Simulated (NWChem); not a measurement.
```csv
,SMILES,formula,geometry optimised at
A,[OH][Zn][GeH3],ZnGeH4O,PBE0/def2-SVP
B,O[Te][GeH3],GeH4TeO,PBE0/def2-SVP
C,[Be]([OH])[GeH3],BeGeH4O,PBE0/def2-SVP
D,[Br][Sn][Br],"SnBr2, singlet",PBE0/def2-SVP
```

Rank by static isotropic polarisability, lowest first, as NWChem gives it at PBE/def2-SVPD; def2 core potentials past Kr. Flexible species stand in one conformer each, which need not be the lowest.

C (58.8 bohr³), A (69.2 bohr³), B (84.9 bohr³), D (92.5 bohr³)
